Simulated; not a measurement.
These are the program with r2SCAN-D4/def2-TZVP values and carry that method's errors. In this run the bonds changed from the drawn structure O[Si@@H]1O[SiH2]1. No frequencies were computed at this level; a stability line speaks of the orbitals, not of the geometry.

Input:
```yaml
crystal:
  periodic: [false, false, false]
  atoms:
    - { symbol: O, position_ang: [-1.659483, -0.073386, 1.132246] }
    - { symbol: Si, position_ang: [-0.931758, -1.046383, -0.009887] }
    - { symbol: O, position_ang: [0.6223, -0.935475, 0.106599] }
    - { symbol: Si, position_ang: [1.61765, 0.210655, -0.27358] }
    - { symbol: H, position_ang: [-1.04857, 0.525068, 1.590705] }
    - { symbol: H, position_ang: [-1.430245, -0.656458, -1.349695] }
    - { symbol: H, position_ang: [1.521901, 0.545953, -1.717622] }
    - { symbol: H, position_ang: [1.308205, 1.430027, 0.521233] }
basis:
  gaussian: { orbitals: def2-tzvp }
hamiltonian:
  xc: r2scan
  dispersion: d4
relax:
  max_steps: 150
```

Output:

```
[...]
relax step   3: F+E_penalty+E_count = -19913.37007964 eV  Δ(F+E_penalty+E_count) = -2.856e-1 eV  max|allowed force component| = 1.005e0 eV/Å  Δτ_max = 0.1965 Å  (84 SCF iters, accepted)
these checks for a lower state are left out or cut short: starts, cluster_reference, orbital_swaps, neighbouring_geometries, increment
982 factors; their error is unknown
mean field evaluation 64: about -19911.7687 eV, gradient 1.6e-1 eV
mean field -19913.45088951 eV, -731.8058223678 hartree, gradient 9.4e-6 eV, S^2 0.000000; 1 other end points of the search recorded, 0 dependent functions left out
reference -19913.45090159 eV, -731.8058228117 hartree; 24, 24 occupied and 136, 136 virtual orbitals, 982 factors
relax step   4: F+E_penalty+E_count = -19913.49607626 eV  Δ(F+E_penalty+E_count) = -1.260e-1 eV  max|allowed force component| = 5.926e-1 eV/Å  Δτ_max = 0.2000 Å  (69 SCF iters, accepted)
these checks for a lower state are left out or cut short: starts, cluster_reference, orbital_swaps, neighbouring_geometries, increment
982 factors; their error is unknown
mean field -19913.58241911 eV, -731.8106559915 hartree, gradient 1.2e-5 eV, S^2 0.000000; 1 other end points of the search recorded, 0 dependent functions left out
reference -19913.58243119 eV, -731.8106564351 hartree; 24, 24 occupied and 136, 136 virtual orbitals, 982 factors
relax step   5: F+E_penalty+E_count = -19913.62710415 eV  Δ(F+E_penalty+E_count) = -1.310e-1 eV  max|allowed force component| = 3.645e-1 eV/Å  Δτ_max = 0.1902 Å  (77 SCF iters, accepted)
these checks for a lower state are left out or cut short: starts, cluster_reference, orbital_swaps, neighbouring_geometries, increment
982 factors; their error is unknown
mean field evaluation 96: about -19911.1783 eV, gradient 4.4e-3 eV
mean field -19913.65807931 eV, -731.8134364522 hartree, gradient 2.5e-5 eV, S^2 0.000000; 1 other end points of the search recorded, 0 dependent functions left out
reference -19913.65809125 eV, -731.8134368913 hartree; 24, 24 occupied and 136, 136 virtual orbitals, 982 factors
relax step   6: F+E_penalty+E_count = -19913.70214145 eV  Δ(F+E_penalty+E_count) = -7.504e-2 eV  max|allowed force component| = 1.938e-1 eV/Å  Δτ_max = 0.1972 Å  (72 SCF iters, accepted)
these checks for a lower state are left out or cut short: starts, cluster_reference, orbital_swaps, neighbouring_geometries, increment
982 factors; their error is unknown
mean field -19913.68990973 eV, -731.8146061987 hartree, gradient 2.5e-5 eV, S^2 0.000000; 1 other end points of the search recorded, 0 dependent functions left out
reference -19913.68992168 eV, -731.8146066381 hartree; 24, 24 occupied and 136, 136 virtual orbitals, 982 factors
relax step   7: F+E_penalty+E_count = -19913.73314784 eV  Δ(F+E_penalty+E_count) = -3.101e-2 eV  max|allowed force component| = 2.205e-1 eV/Å  Δτ_max = 0.1934 Å  (73 SCF iters, accepted)
these checks for a lower state are left out or cut short: starts, cluster_reference, orbital_swaps, neighbouring_geometries, increment
982 factors; their error is unknown
mean field evaluation 128: about -19911.5554 eV, gradient 9.7e0 eV
mean field -19913.69709380 eV, -731.8148702086 hartree, gradient 1.1e-5 eV, S^2 0.000000; 1 other end points of the search recorded, 0 dependent functions left out
reference -19913.69710578 eV, -731.8148706487 hartree; 24, 24 occupied and 136, 136 virtual orbitals, 982 factors
relax step   8: F+E_penalty+E_count = -19913.74021206 eV  Δ(F+E_penalty+E_count) = -7.064e-3 eV  max|allowed force component| = 2.753e-1 eV/Å  Δτ_max = 0.1265 Å  (71 SCF iters, accepted)
these checks for a lower state are left out or cut short: starts, cluster_reference, orbital_swaps, neighbouring_geometries, increment
982 factors; their error is unknown
mean field -19913.74663817 eV, -731.8166909304 hartree, gradient 6.1e-5 eV, S^2 0.000000; 0 other end points of the search recorded, 0 dependent functions left out
reference -19913.74665006 eV, -731.8166913673 hartree; 24, 24 occupied and 136, 136 virtual orbitals, 982 factors
relax step   9: F+E_penalty+E_count = -19913.78947145 eV  Δ(F+E_penalty+E_count) = -4.926e-2 eV  max|allowed force component| = 4.333e-1 eV/Å  Δτ_max = 0.1157 Å  (34 SCF iters, accepted)
these checks for a lower state are left out or cut short: starts, cluster_reference, orbital_swaps, neighbouring_geometries, increment
982 factors; their error is unknown
mean field -19913.89505159 eV, -731.8221450231 hartree, gradient 2.6e-5 eV, S^2 0.000000; 0 other end points of the search recorded, 0 dependent functions left out
reference -19913.89506347 eV, -731.8221454598 hartree; 24, 24 occupied and 136, 136 virtual orbitals, 982 factors
relax step  10: F+E_penalty+E_count = -19913.93755131 eV  Δ(F+E_penalty+E_count) = -1.481e-1 eV  max|allowed force component| = 1.302e0 eV/Å  Δτ_max = 0.1370 Å  (39 SCF iters, accepted)
these checks for a lower state are left out or cut short: starts, cluster_reference, orbital_swaps, neighbouring_geometries, increment
982 factors; their error is unknown
mean field -19914.38923283 eV, -731.8403058488 hartree, gradient 1.6e-5 eV, S^2 0.000000; 0 other end points of the search recorded, 0 dependent functions left out
reference -19914.38924462 eV, -731.8403062821 hartree; 24, 24 occupied and 136, 136 virtual orbitals, 982 factors
relax step  11: F+E_penalty+E_count = -19914.42949559 eV  Δ(F+E_penalty+E_count) = -4.919e-1 eV  max|allowed force component| = 1.897e0 eV/Å  Δτ_max = 0.1948 Å  (37 SCF iters, accepted)
these checks for a lower state are left out or cut short: starts, cluster_reference, orbital_swaps, neighbouring_geometries, increment
982 factors; their error is unknown
mean field evaluation 160: about -19914.7605 eV, gradient 1.0e-5 eV
mean field -19914.76045568 eV, -731.8539480366 hartree, gradient 1.0e-5 eV, S^2 0.000000; 0 other end points of the search recorded, 0 dependent functions left out
reference -19914.76046743 eV, -731.8539484687 hartree; 24, 24 occupied and 136, 136 virtual orbitals, 982 factors
relax step  12: F+E_penalty+E_count = -19914.80047335 eV  Δ(F+E_penalty+E_count) = -3.710e-1 eV  max|allowed force component| = 1.001e0 eV/Å  Δτ_max = 0.1997 Å  (38 SCF iters, accepted)
these checks for a lower state are left out or cut short: starts, cluster_reference, orbital_swaps, neighbouring_geometries, increment
982 factors; their error is unknown
mean field -19914.84259122 eV, -731.8569664621 hartree, gradient 1.2e-5 eV, S^2 0.000000; 0 other end points of the search recorded, 0 dependent functions left out
reference -19914.84260288 eV, -731.8569668907 hartree; 24, 24 occupied and 136, 136 virtual orbitals, 982 factors
relax step  13: F+E_penalty+E_count = -19914.88409652 eV  Δ(F+E_penalty+E_count) = -8.362e-2 eV  max|allowed force component| = 1.310e0 eV/Å  Δτ_max = 0.1410 Å  (37 SCF iters, accepted)
these checks for a lower state are left out or cut short: starts, cluster_reference, orbital_swaps, neighbouring_geometries, increment
982 factors; their error is unknown
mean field -19914.80578192 eV, -731.8556137454 hartree, gradient 1.2e-5 eV, S^2 0.000000; 0 other end points of the search recorded, 0 dependent functions left out
reference -19914.80579373 eV, -731.8556141795 hartree; 24, 24 occupied and 136, 136 virtual orbitals, 982 factors
relax step  14: F+E_penalty+E_count = -19914.84739147 eV  Δ(F+E_penalty+E_count) = +3.671e-2 eV  max|allowed force component| = 2.095e0 eV/Å  Δτ_max = 0.1997 Å  (37 SCF iters, rejected (line search))
these checks for a lower state are left out or cut short: starts, cluster_reference, orbital_swaps, neighbouring_geometries, increment
982 factors; their error is unknown
mean field -19914.94095670 eV, -731.8605813271 hartree, gradient 2.5e-5 eV, S^2 0.000000; 0 other end points of the search recorded, 0 dependent functions left out
reference -19914.94096842 eV, -731.8605817577 hartree; 24, 24 occupied and 136, 136 virtual orbitals, 982 factors
relax step  15: F+E_penalty+E_count = -19914.98265404 eV  Δ(F+E_penalty+E_count) = -9.856e-2 eV  max|allowed force component| = 3.161e-1 eV/Å  Δτ_max = 0.0974 Å  (31 SCF iters, accepted)
these checks for a lower state are left out or cut short: starts, cluster_reference, orbital_swaps, neighbouring_geometries, increment
982 factors; their error is unknown
mean field -19914.94438972 eV, -731.8607074881 hartree, gradient 1.3e-5 eV, S^2 0.000000; 0 other end points of the search recorded, 0 dependent functions left out
reference -19914.94440145 eV, -731.8607079193 hartree; 24, 24 occupied and 136, 136 virtual orbitals, 982 factors
relax step  16: F+E_penalty+E_count = -19914.98612849 eV  Δ(F+E_penalty+E_count) = -3.474e-3 eV  max|allowed force component| = 1.525e-1 eV/Å  Δτ_max = 0.0661 Å  (30 SCF iters, accepted)
these checks for a lower state are left out or cut short: starts, cluster_reference, orbital_swaps, neighbouring_geometries, increment
982 factors; their error is unknown
mean field evaluation 192: about -19914.9448 eV, gradient 2.3e0 eV
mean field -19914.93926024 eV, -731.8605189831 hartree, gradient 1.2e-5 eV, S^2 0.000000; 0 other end points of the search recorded, 0 dependent functions left out
reference -19914.93927196 eV, -731.8605194138 hartree; 24, 24 occupied and 136, 136 virtual orbitals, 982 factors
relax step  17: F+E_penalty+E_count = -19914.98097246 eV  Δ(F+E_penalty+E_count) = +5.156e-3 eV  max|allowed force component| = 8.217e-1 eV/Å  Δτ_max = 0.0243 Å  (32 SCF iters, rejected (line search))
these checks for a lower state are left out or cut short: starts, cluster_reference, orbital_swaps, neighbouring_geometries, increment
982 factors; their error is unknown
mean field -19914.94629657 eV, -731.8607775637 hartree, gradient 1.2e-5 eV, S^2 0.000000; 0 other end points of the search recorded, 0 dependent functions left out
reference -19914.94630831 eV, -731.8607779949 hartree; 24, 24 occupied and 136, 136 virtual orbitals, 982 factors
relax step  18: F+E_penalty+E_count = -19914.98803990 eV  Δ(F+E_penalty+E_count) = -1.911e-3 eV  max|allowed force component| = 5.675e-2 eV/Å  Δτ_max = 0.0121 Å  (33 SCF iters, accepted)
these checks for a lower state are left out or cut short: starts, cluster_reference, orbital_swaps, neighbouring_geometries, increment
982 factors; their error is unknown
mean field -19914.94648814 eV, -731.8607846036 hartree, gradient 1.2e-5 eV, S^2 0.000000; 0 other end points of the search recorded, 0 dependent functions left out
reference -19914.94649988 eV, -731.8607850351 hartree; 24, 24 occupied and 136, 136 virtual orbitals, 982 factors
relax step  19: F+E_penalty+E_count = -19914.98821251 eV  Δ(F+E_penalty+E_count) = -1.726e-4 eV  max|allowed force component| = 4.871e-2 eV/Å  Δτ_max = 0.0161 Å  (33 SCF iters, accepted)
these checks for a lower state are left out or cut short: starts, cluster_reference, orbital_swaps, neighbouring_geometries, increment
982 factors; their error is unknown
mean field -19914.94676459 eV, -731.8607947631 hartree, gradient 1.2e-5 eV, S^2 0.000000; 0 other end points of the search recorded, 0 dependent functions left out
reference -19914.94677634 eV, -731.8607951947 hartree; 24, 24 occupied and 136, 136 virtual orbitals, 982 factors
relax step  20: F+E_penalty+E_count = -19914.98849331 eV  Δ(F+E_penalty+E_count) = -2.808e-4 eV  max|allowed force component| = 1.679e-2 eV/Å  Δτ_max = 0.0087 Å  (33 SCF iters, accepted)
these checks for a lower state are left out or cut short: starts, cluster_reference, orbital_swaps, neighbouring_geometries, increment
982 factors; their error is unknown
mean field evaluation 224: about -19914.9467 eV, gradient 3.2e-3 eV
mean field -19914.94674741 eV, -731.8607941316 hartree, gradient 1.2e-5 eV, S^2 0.000000; 0 other end points of the search recorded, 0 dependent functions left out
reference -19914.94675916 eV, -731.8607945635 hartree; 24, 24 occupied and 136, 136 virtual orbitals, 982 factors
relax step  21: F+E_penalty+E_count = -19914.98847497 eV  Δ(F+E_penalty+E_count) = +1.834e-5 eV  max|allowed force component| = 2.356e-2 eV/Å  Δτ_max = 0.0062 Å  (32 SCF iters, rejected (line search))
these checks for a lower state are left out or cut short: starts, cluster_reference, orbital_swaps, neighbouring_geometries, increment
982 factors; their error is unknown
mean field -19914.94682565 eV, -731.8607970068 hartree, gradient 2.1e-5 eV, S^2 0.000000; 0 other end points of the search recorded, 0 dependent functions left out
reference -19914.94683740 eV, -731.8607974386 hartree; 24, 24 occupied and 136, 136 virtual orbitals, 982 factors
relax step  22: F+E_penalty+E_count = -19914.98855327 eV  Δ(F+E_penalty+E_count) = -5.996e-5 eV  max|allowed force component| = 6.831e-3 eV/Å  Δτ_max = 0.0031 Å  (25 SCF iters, accepted)
982 factors; their error is unknown
mean field -19914.94682565 eV, -731.8607970068 hartree, gradient 2.3e-5 eV, S^2 0.000000; 1 other end points of the search recorded, 0 dependent functions left out
reference -19914.94683740 eV, -731.8607974386 hartree; 24, 24 occupied and 136, 136 virtual orbitals, 982 factors
Total energy: -19914.98856502 eV, -731.8623309004 hartree
Atom 0 at    -1.582382     0.041212     1.169176 Å, force    -0.000388     0.001133    -0.001833 eV/Å
Atom 1 at    -0.559650    -0.109170    -0.082752 Å, force    -0.001320    -0.002194     0.001162 eV/Å
Atom 2 at     0.674836    -1.143237     0.100808 Å, force     0.006831     0.000380    -0.000656 eV/Å
Atom 3 at     1.917885     0.065983    -0.128376 Å, force    -0.006431    -0.003415    -0.000192 eV/Å
Atom 4 at    -1.225384    -0.017164     2.060866 Å, force     0.000603     0.001053     0.001183 eV/Å
Atom 5 at    -1.370190    -0.215595    -1.300756 Å, force    -0.000065     0.000757    -0.000857 eV/Å
Atom 6 at     1.790223     0.203098    -1.657568 Å, force     0.001197     0.000012    -0.000700 eV/Å
Atom 7 at     0.354662     1.174874    -0.161399 Å, force    -0.000426     0.002273     0.001894 eV/Å
Dipole moment:    -0.222192     0.106361     0.169342 e Å
```

Cost: about 4 core-minutes (a rough figure).
